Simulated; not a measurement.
The numbers below are computed, except where a source is named.
Neutral bohrium, 107 electrons, occupied as [Rn] 5f14 6d5 7s2. Code: a radial shooting solver on a logarithmic mesh with Libxc functionals. Model: Dirac Kohn-Sham, PBE, spin-unpolarised, spherical densities, finite nucleus; open shells are shared between the two j in proportion to 2j + 1; Fermi nuclear charge, rms radius 5.97 fm (estimated from 0.836 A^(1/3) + 0.57 fm).

Radial electron density D(r) = 4 pi r^2 rho(r):

```
   r/bohr * D(r) (the largest magnitude, 214, reaches the edge; | marks zero)
0.0004693 |     *
0.0006567 |        *
 0.000919 |            *
 0.001286 |                 *
   0.0018 |                        *
 0.002518 |                                *
 0.003524 |                                        *
 0.004931 |                                             *
   0.0069 |                                               *
 0.009656 |                                           *
  0.01351 |                                        *
  0.01891 |                                          *
  0.02646 |                                                   *
  0.03702 |                                                      *
  0.05181 |                                              *
   0.0725 |                                                *
   0.1023 |                                                      *
   0.1431 |                                       *
   0.2002 |                                        *
   0.2802 |                                   *
   0.3921 |                 *
   0.5487 |                *
   0.7678 |          *
    1.074 |     *
    1.503 |  *
    2.104 |*
    2.944 |*
     4.12 *
    5.765 *
    8.067 *
```

D(r) has 5 maxima, at r = 0.00632, 0.0334, 0.0952, 0.228, 0.523 bohr, and minima at 0.0144, 0.0584, 0.165, 0.456 bohr, inside which lie 2.18, 10.63, 30.34, 63.72 electrons.

The calculation behind this took 0.25 s of wall time on one thread (processor not recorded).
